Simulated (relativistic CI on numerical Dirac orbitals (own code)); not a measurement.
# Electric-dipole lines of Sg37+

Computed by Dirac-Coulomb-Breit CI, KLI orbitals optimised for each configuration, model QED (radiative potential, 1s self-energy scaled to tabulated hydrogen-like ionisation energies), unscaled Slater integrals (own radial code, finite nucleus).

Configurations in the expansion (outside the closed core [Kr] 4d10 4f14): 5s²5p⁶5d, 5s²5p⁶5f, 5s²5p⁵5d², 5s²5p⁶5g, 5s²5p⁵5d5f, 5s²5p⁶6s, 5s5p⁶5d², 5s²5p⁶6p, 5s²5p⁵5d5g, 5s5p⁶5d5f, 5s²5p⁶6d, 5s²5p⁵5d6s, 5s5p⁶5d5g, 5s²5p⁶6f, 5s²5p⁵5d6p, 5s²5p⁶7s, 5s²5p⁶7p, 5s²5p⁶6g, 5s5p⁶5f6s, 5p⁶5d³, 5p⁵5d⁴, 5p⁵5d³5f, 5p⁶5d5f², 5p⁶5f³, 5p⁵5d²5f², 5p⁶5f²5g, 5p⁵5d5f³, 5p⁶5f²6s, 5s5p⁶5f², 5s5p⁵5f³. Double excitations out of closed p, d and f shells are left out; levels of such configurations are missing from the list, as are those of other unlisted configurations, and high levels can miss mixing partners. These lack a partner that the ground configuration has and come out too high: 5s²5p⁵5d5g, 5s²5p⁵5d6s, 5s²5p⁵5d6p, 5s²5p⁶6p, 5s²5p⁶6d.

```
λ vac (Å)                   Lower                    Upper   A (s⁻¹)  log gf  S velocity/length
   29.046      5s²5p⁶5d ²D5/2 [2]  5s²5p⁵5d6s ²F°7/2 [141]  2.67e+12    0.43               0.89
   36.453      5s²5p⁶5d ²D3/2 [1]    5s²5p⁵5d² ²D°3/2 [38]  8.64e+12    0.84               0.80
   36.700      5s²5p⁶5d ²D5/2 [2]    5s²5p⁵5d² ²P°3/2 [56]  5.53e+12    0.65               0.87
   36.806      5s²5p⁶5d ²D5/2 [2]    5s²5p⁵5d² ²F°7/2 [55]  5.78e+12    0.97               0.81
   36.967      5s²5p⁶5d ²D5/2 [2]    5s²5p⁵5d² ²D°5/2 [52]  5.98e+12    0.87               0.79
   43.180    5s²5p⁵5d² ²G°7/2 [6]     5s5p⁶5d² ⁴F5/2 [137]  2.50e+12    0.62               0.97
   43.331    5s²5p⁵5d² ⁴G°9/2 [9]     5s5p⁶5d² ⁴F7/2 [143]  2.28e+12    0.71               1.01
   55.171    5s²5p⁵5d² ⁴F°5/2 [5]    5s²5p⁵5d5f ²G7/2 [62]  1.07e+12    0.59               0.90
   55.192      5s²5p⁶5d ²D3/2 [1]     5s²5p⁶5f ²F°5/2 [30]  2.54e+12    0.84               0.85
   55.343    5s²5p⁵5d² ²G°7/2 [6]    5s²5p⁵5d5f ²H9/2 [63]  1.62e+12    0.87               0.94
   55.668    5s²5p⁵5d² ⁴D°3/2 [3]    5s²5p⁵5d5f ⁴F5/2 [54]  1.43e+12    0.60               0.88
   56.069   5s²5p⁵5d² ²G°9/2 [19]  5s²5p⁵5d5f ⁴G11/2 [108]  1.81e+12    1.01               0.87
   56.146  5s²5p⁵5d² ²H°11/2 [13]   5s²5p⁵5d5f ⁴H13/2 [96]  1.94e+12    1.11               0.91
   59.770   5s²5p⁵5d² ⁴F°9/2 [26]  5s²5p⁵5d5f ²H11/2 [119]  1.86e+12    1.08               0.86
   60.064  5s²5p⁵5d² ⁴G°11/2 [23]  5s²5p⁵5d5f ²I13/2 [113]  2.04e+12    1.19               0.91
   60.924      5s²5p⁶5d ²D5/2 [2]     5s²5p⁶5f ²F°7/2 [33]  1.88e+12    0.92               0.87
   61.769      5s²5p⁶5d ²D5/2 [2]    5s²5p⁵5d² ²D°5/2 [32]  1.84e+12    0.80               0.72
   62.891      5s²5p⁶5d ²D5/2 [2]    5s²5p⁵5d² ²P°3/2 [31]  1.61e+12    0.58               0.83
   63.219    5s²5p⁶5f ²F°7/2 [33]   5s²5p⁵5d5f ²G9/2 [133]  3.28e+12    1.29               0.83
   63.796      5s²5p⁶5d ²D3/2 [1]    5s²5p⁵5d² ²D°3/2 [21]  1.53e+12    0.57               0.70
```

Terms are leading LS components. Brackets give the number of a level in order of energy, since labels repeat. The list gives strong lines, with weight on those to low levels, among the lowest 400 of 7543 levels, so that lines to higher ones, which can be the strongest, are missing. Levels whose partners in the same complex of configurations lie outside the list can be far off, and so can their lines. Rates are taken at the computed energies, electric ones in the length gauge. A velocity-to-length ratio far from 1 marks an uncertain rate.

At this charge energies of transitions that change n are usually good to better than 1 %, and those within a shell (Δn = 0) to a few per cent.

LS names give the leading component of a level, which can be under half, so a name can repeat, a term be missing and a line seem to break the LS rules.

Timing: the run behind this took 9.3 s on one thread of Intel Xeon 6975P-C (Granite Rapids). The host was shared, so the time is rough.
